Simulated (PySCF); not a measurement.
# Nuclear repulsion and electron count by hand

System: Cl2Si, charge -1, doublet, geometry from GFN2-xTB (a state made from the parent by changing its charge; the spin is typed, not shown lowest). Level: PySCF with MP2/cc-pVDZ. Sums are taken with unrounded values, so a last digit can differ.

Coordinates (Å):

```
atom         x         y         z
----  --------  --------  --------
Si1    0.00193   0.00723   1.06771
Cl2    1.17861   1.40733  -0.45132
Cl3   -1.18020  -1.41328  -0.42797
```

**Question.** Work out the nuclear repulsion energy and the numbers of alpha and beta electrons.

**Answer.** In atomic units each pair adds Z_i Z_j / r_ij, with r in bohr (1 bohr = 0.529177 Å).
| pair | r (Å) | r (bohr) | Z_i Z_j | term (Eh) |
|---|---|---|---|---|
| Si1-Cl2 | 2.3775 | 4.4928 | 238 | 52.9741 |
| Si1-Cl3 | 2.3775 | 4.4928 | 238 | 52.9741 |
| Cl2-Cl3 | 3.6770 | 6.9485 | 289 | 41.5914 |
The sum is 147.5396 Eh; PySCF gives 147.5396 Eh. The atomic numbers add up to 48, so at charge -1 there are 49 electrons; multiplicity 2 means 1 unpaired, so 25 alpha and 24 beta.
